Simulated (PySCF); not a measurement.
Fill in the blanks.

Compound: C7H7NOS.
SMILES: `C(O)c1csc2c1[nH]cc2`

Conformer (atom-mapped SMILES and torsion angles): `[OH:1][CH2:2][c:3]1[cH:4][s:5][c:6]2[cH:7][cH:8][nH:9][c:10]12`: O1–C2–C3–C4 -144°, H–O1–C2–C3 60°.

```json
{"property": "point group", "level": "PBE0-D3(BJ)/def2-SVP", "value": "?"}
{"property": "rotational constants A, B, C", "level": "PBE0-D3(BJ)/def2-SVP", "value": "?"}
{"property": "dipole moment", "level": "wB97X-D/def2-SVPD", "value": "1.55 D"}
{"property": "HOMO energy", "level": "wB97X-D/def2-SVPD", "value": "?"}
{"property": "LUMO energy", "level": "wB97X-D/def2-SVPD", "value": "?"}
{"property": "lowest singlet excitation", "level": "TDDFT wB97X-D/def2-SVPD", "value": "5.15 eV (241 nm, f = 0.243)"}
{"property": "static isotropic polarisability", "level": "wB97X-D/def2-SVPD", "value": "?"}
{"property": "electronic spatial extent ⟨r²⟩ about the centre of nuclear charge", "level": "wB97X-D/def2-SVPD", "value": "1550 bohr²"}
```

The electronic properties come from PySCF, for the isolated species, density fitting.

Q: What is the point group?

A: C1.

Q: What is the static isotropic polarisability?

A: 109.5 au.

Q: The HOMO energy?

A: -7.60 eV.

Q: What is the LUMO energy?

A: 1.32 eV.

Q: Give the rotational constants A, B, C.

A: 1.630, 1.209, 0.710 GHz.

The dipole matches unit charges of opposite sign 0.32 Å apart (1 e·Å = 4.8032 D). The 6 singlets span 5.15 to 6.35 eV, and their oscillator strengths add up to 0.39. The rotational constants make it an asymmetric top with κ = (2B − A − C)/(A − C) = 0.08, midway between the prolate (−1) and oblate (+1) limits. The principal polarisabilities are 70.0, 123.0 and 135.5 au; their mean is the isotropic value. A dipole of 1.55 D is allowed in C1, and pure rotational transitions are dipole-allowed.

For the geometry optimisation (PBE0-D3(BJ)/def2-SVP), the run took about 4 min of CPU time (one thread, shared machine).

One conformer stands for the species.
